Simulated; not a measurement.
`BCBN` + H₂ → `BN` + `BC`  (hydrogenolysis of a B–C bond)

Program: an electronic-structure code. Geometries: PBE0-D4/def2-TZVP. ΔE: electronic, gas phase. CCSD(T)/CBS adds triple-zeta CCSD(T) − MP2 to the extrapolated MP2 energy (def2 sets, frozen cores). This one scheme is used for every species. Functionals use def2-TZVPP. Each species was taken in one conformer, which may not be the lowest.

`BCBN`:

```xyz
11

B     0.305    1.430    0.779
C     0.782    0.497   -0.349
B     0.097   -0.888    0.020
N    -1.115   -1.265   -0.548
H    -0.635    2.158    0.621
H     0.817    1.396    1.863
H     0.475    0.819   -1.347
H     1.861    0.322   -0.303
H     0.593   -1.632    0.818
H    -1.570   -2.136   -0.336
H    -1.612   -0.700   -1.217
```

H₂:

Cartesian coordinates in Å:
```
H -0.225 0.088 0.284
H 0.225 -0.088 -0.284
```

`BN`:

Cartesian coordinates in Å:
```
B 0.492 0.449 0.149
N -0.506 -0.462 -0.154
H 0.200 1.463 0.715
H 1.620 0.200 -0.163
H -0.332 -1.332 -0.627
H -1.474 -0.318 0.079
```

`BC`:

Z-matrix (Å, degrees):
```
C
B 1 1.548
H 1 1.091 2 115.2
H 1 1.105 2 103.3 3 -114.8
H 1 1.091 2 115.2 3 130.4
H 2 1.199 1 120.9 3 -157.0
H 2 1.199 1 120.9 3 26.7
```

CCSD(T)/CBS gives -1.2 kcal/mol.

Q: Another level gave -0.3 kcal/mol. Which?
A. PBE-QIDH/def2-TZVPP
B. CAM-B3LYP-D4/def2-TZVPP
C. MP2/def2-TZVPP
D. CAM-B3LYP/def2-TZVPP

A: C. MP2/def2-TZVPP -0.3, CAM-B3LYP-D4 -2.8, CAM-B3LYP -4.0, PBE-QIDH -1.5 kcal/mol.

Largest T1 diagnostic among the species: 0.012.

The D4 term adds +2.2 kcal/mol with B3LYP and +1.2 kcal/mol with PBE0; it sums over pairs of atoms, weighted by their polarisabilities, and B3LYP, whose exchange is more repulsive, gets the larger term. From r2SCAN to r2SCAN0 (25 % exact exchange), in def2-TZVPP and without D4, ΔE moves by −0.9 kcal/mol.

B3LYP here is the variant with VWN-RPA as its local correlation; programs differ in this.

CCSD(T)/CBS has its own doubt, a few kJ/mol and more with outer-core shells, so smaller differences from it don't rank the levels.

Wall-clock times of runs on species here (2 to 11 atoms): PBE0-D4/def2-TZVPP single point (4 runs), 0.05 to 3 s each; CAM-B3LYP-D4/def2-TZVPP single point (4 runs), 0.1 to 3.5 s each; B3LYP-D4/def2-TZVPP single point (4 runs), 0.1 to 4.7 s each; CCSD(T)/def2-TZVPP single point (4 runs), 0.1 to 93 s each; PBE0-D4/def2-TZVP relaxation (4 runs), 0.15 to 85 s each; PBE0-D4/def2-TZVP vibrational analysis (4 runs), 0.15 s to 2.4 min each. They ran on 2 threads of Arm Neoverse V1 (where recorded). Some hosts were shared, so the times are rough. The program was a development build.
